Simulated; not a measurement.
Input (CCSD(T)/def2-TZVPP):

Input:
```yaml
crystal:
  periodic: [false, false, false]
  atoms:
    - {symbol: In, position_ang: [0.00000000, 0.00000000, 0.00000000]}
    - {symbol: Cl, position_ang: [-0.00000000, -0.00000000, -2.22420788]}
    - {symbol: Cl, position_ang: [0.00000000, 0.00000000, 2.22420788]}
basis:
  gaussian:
    orbitals: def2-TZVPP
total_charge: 1
magnetization: {spin_polarized: false}
correlation: {method: ccsd_t, electrons: outside_noble_gas}
```

Output:

```
Functional definition: HF
integrals: 0.24 GiB planned
987 factors; integrals over basis functions are off by at most 7.3e-4 eV
mean field: 0.54 GiB planned
mean field evaluation 1: about -30149.3195 eV, gradient 3.0e1 eV
mean field evaluation 2: about -30149.3719 eV, gradient 3.0e1 eV
mean field evaluation 4: about -30151.7641 eV, gradient 1.6e0 eV
mean field evaluation 8: about -30151.7786 eV, gradient 1.7e-1 eV
mean field evaluation 16: about -30151.1043 eV, gradient 1.8e1 eV
mean field -30151.77869766 eV, -1108.0574295292 hartree, gradient 2.0e-6 eV, S^2 0.000000; 0 other end points of the search recorded, 0 dependent functions left out
19 core orbitals not correlated
reference -30151.77869766 eV, -1108.0574295292 hartree; 8, 8 occupied and 107, 107 virtual orbitals, 987 factors
second order -11.27835270 eV of doubles, -0.00000000 eV of singles
coupled cluster: 0.45 GiB planned
cycle   1  -11.88326570 eV  change   -6.0e-1 eV  update   6.7e-2
cycle   2  -12.12087433 eV  change   -2.4e-1 eV  update   2.0e-2
cycle   3  -12.17851367 eV  change   -5.8e-2 eV  update   1.1e-2
cycle   4  -12.17273900 eV  change    5.8e-3 eV  update   2.9e-3
cycle   5  -12.17156216 eV  change    1.2e-3 eV  update   9.3e-4
cycle   6  -12.17146338 eV  change    9.9e-5 eV  update   2.5e-4
cycle   7  -12.17140875 eV  change    5.5e-5 eV  update   6.4e-5
cycle   8  -12.17141562 eV  change   -6.9e-6 eV  update   1.6e-5
perturbative correction -0.53684263 eV, -0.0197286027 hartree
Total energy: -30164.48695590 eV, -1108.5244494057 hartree
```
